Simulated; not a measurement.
`[SiH3][SiH2]CCl` + PH₃ → `P[SiH2]CCl` + SiH₄  (cleavage of the Si–Si bond)

Program: an electronic-structure code. Geometries: PBE0-D4/def2-TZVP. ΔE: electronic, gas phase. CBS: MP2 limit from def2 TZ/QZ plus the TZ coupled-cluster correction, frozen cores. This one scheme is used for every species. Functionals use def2-TZVPP. Each species was taken in one conformer, which may not be the lowest.

Question: Is it downhill or uphill in electronic energy at CCSD(T)/CBS, and by how much? (Estimate.)

Answer: The calculation gave: Downhill: ΔE = -0.25 eV.

Question: What do these levels give: PBE-D4, B2PLYP, PBE, HF/def2-TZVPP, CCSD(T)/def2-TZVPP, SCS-MP2/def2-QZVPP? (An estimate is asked.)

Answer: Computed: PBE-D4 -0.19, B2PLYP -0.24, PBE -0.17, HF/def2-TZVPP -0.23, CCSD(T)/def2-TZVPP -0.23, SCS-MP2/def2-QZVPP -0.29 eV.

Largest T1 diagnostic among the species: 0.013.

The D4 term adds −0.03 eV with B3LYP and −0.02 eV with PBE0; it sums over pairs of atoms, weighted by their polarisabilities, and B3LYP, whose exchange is more repulsive, gets the larger term.

B3LYP here is the variant with VWN-RPA as its local correlation; programs differ in this.

Wall times of runs on species here (4 to 11 atoms): PBE-D4/def2-TZVPP single point (4 runs), 0.6 to 4.2 s each; CCSD(T)/def2-TZVPP single point (4 runs), 1 s to 7 min each. They ran on 2 to 4 threads of Arm Neoverse V1 or Arm Neoverse V2 (where recorded). Some hosts were shared with other jobs. The program was a development build.
